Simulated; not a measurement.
Ac, 89 electrons, occupied as [Rn] 6d1 7s2.

Calculated with a radial shooting solver on a logarithmic mesh with Libxc functionals: scalar-relativistic Kohn-Sham, LDA (Slater exchange, Perdew-Wang correlation), spin-polarised, spherical densities, point nucleus; open shells are filled with parallel spins first (spin-orbit coupling, left out, can overturn this in heavy ions); hard spherical wall at 6 bohr.

Energy parts (eV):
part                       energy
total                  -699078.09
kinetic                 812099.39
electron-nucleus      -1761889.26
Hartree                 262466.87
exchange-correlation    -11755.10

Orbitals (lengths in bohr, moments of r in powers of bohr; <r^-3> diverges for s and p1/2; r(max) is where P^2 peaks):
orbital,occ.,eigenvalue (eV),<r^-3>,<r^2>,r(max)
1s down,1,-107040.7,-,0.0002870,0.008610
1s up,1,-107040.7,-,0.0002870,0.008610
2s up,1,-19759.04,-,0.004308,0.05079
2s down,1,-19759.03,-,0.004308,0.05079
2p up,3,-16590.76,41300,0.003793,0.04304
2p down,3,-16590.75,41300,0.003793,0.04304
3s up,1,-4924.422,-,0.02762,0.1436
3s down,1,-4924.416,-,0.02762,0.1436
3p up,3,-4037.701,9888,0.02928,0.1455
3p down,3,-4037.694,9888,0.02928,0.1455
3d up,5,-3229.834,1131,0.02432,0.1187
3d down,5,-3229.825,1131,0.02432,0.1187
4s up,1,-1220.230,-,0.1288,0.3203
4s down,1,-1220.219,-,0.1288,0.3203
4p up,3,-930.2930,2553,0.1494,0.3410
4p down,3,-930.2819,2553,0.1494,0.3410
4d up,5,-625.7057,263.9,0.1641,0.3447
4d down,5,-625.6928,263.9,0.1641,0.3447
4f up,7,-297.7710,57.70,0.1688,0.3016
4f down,7,-297.7572,57.70,0.1688,0.3016
5s up,1,-259.6426,-,0.5692,0.6732
5s down,1,-259.6063,-,0.5692,0.6732
5p up,3,-171.8920,575.4,0.7270,0.7483
5p down,3,-171.8563,575.4,0.7270,0.7483
5d up,5,-77.0013,46.71,1.052,0.8575
5d down,5,-76.9614,46.73,1.052,0.8575
6s up,1,-37.8986,-,2.875,1.461
6s down,1,-37.7193,-,2.861,1.459
6p up,3,-17.5771,87.28,4.492,1.755
6p down,3,-17.2671,88.35,4.460,1.750
7s up,1,-0.7979,-,13.05,3.488
7s down,1,-0.4010,-,13.12,3.499
6d up,1,0.3234,3.621,9.782,2.658
6d down,0,0.7590,3.636,9.810,2.652
7p up,0,4.8713,28.47,14.97,3.997
7p down,0,5.1934,28.00,15.05,4.006
7d up,0,15.4445,4.943,14.65,4.543
7d down,0,15.7197,4.972,14.65,4.548

The highest occupied level is 6d up at 0.323 eV. The pressure on the wall is 10.8 GPa. Summed over all electrons, <r^2> = 90.23 bohr^2, which gives a Langevin (diamagnetic) susceptibility term of -71.5 x 10^-6 cm^3/mol. The density falls to 0.001 e/bohr^3 at r = 5.02 bohr.

Timing: the run behind this took 0.37 s on one thread (processor not recorded).
